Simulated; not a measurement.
Neutral bohrium, 107 electrons, occupied as [Rn] 5f14 6d5 7s2. Method: Dirac Kohn-Sham, exchange-only LDA, spin-unpolarised, spherical densities, finite nucleus; open shells are shared between the two j in proportion to 2j + 1; Fermi nuclear charge, rms radius 5.97 fm; computed with a radial shooting solver on a logarithmic mesh with Libxc functionals.

Unscreened Slater integrals over Kohn-Sham orbitals (eV). Large and small components are both included. Empty in this configuration: 7p1/2.

F0(6d5/2,6d5/2): 10.628
F2(6d5/2,6d5/2): 5.3831
F4(6d5/2,6d5/2): 3.5059
F0(6d5/2,6d3/2): 11.148
F2(6d5/2,6d3/2): 5.6570
G2(6d5/2,6d3/2): 5.6266
G4(6d5/2,6d3/2): 3.6799
F0(6d5/2,7s1/2): 9.2171
G2(6d5/2,7s1/2): 3.7081
F0(6d5/2,5f7/2): 13.826
F2(6d5/2,5f7/2): 3.6639
F4(6d5/2,5f7/2): 1.7611
G1(6d5/2,5f7/2): 1.3789
G3(6d5/2,5f7/2): 1.1554
G5(6d5/2,5f7/2): 0.90639
F0(6d5/2,7p1/2): 7.3649
G3(6d5/2,7p1/2): 1.7727
F0(6d3/2,6d3/2): 11.747
F2(6d3/2,6d3/2): 6.0325
F0(6d3/2,7s1/2): 9.5206
G2(6d3/2,7s1/2): 3.3989
F0(6d3/2,5f7/2): 15.031
F2(6d3/2,5f7/2): 4.3689
G3(6d3/2,5f7/2): 1.5079
G5(6d3/2,5f7/2): 1.1731
F0(6d3/2,7p1/2): 7.5173
G1(6d3/2,7p1/2): 2.2731
F0(7s1/2,7s1/2): 8.4303
F0(7s1/2,5f7/2): 10.848
G3(7s1/2,5f7/2): 0.44482
F0(7s1/2,7p1/2): 6.9954
G1(7s1/2,7p1/2): 4.2693
F0(5f7/2,5f7/2): 29.156
F2(5f7/2,5f7/2): 14.686
F4(5f7/2,5f7/2): 9.7078
F6(5f7/2,5f7/2): 7.1791
F0(5f7/2,7p1/2): 8.1270
G4(5f7/2,7p1/2): 0.20340
F0(7p1/2,7p1/2): 6.1193

The calculation behind this took 0.19 s (wall time) on one thread (processor not recorded).
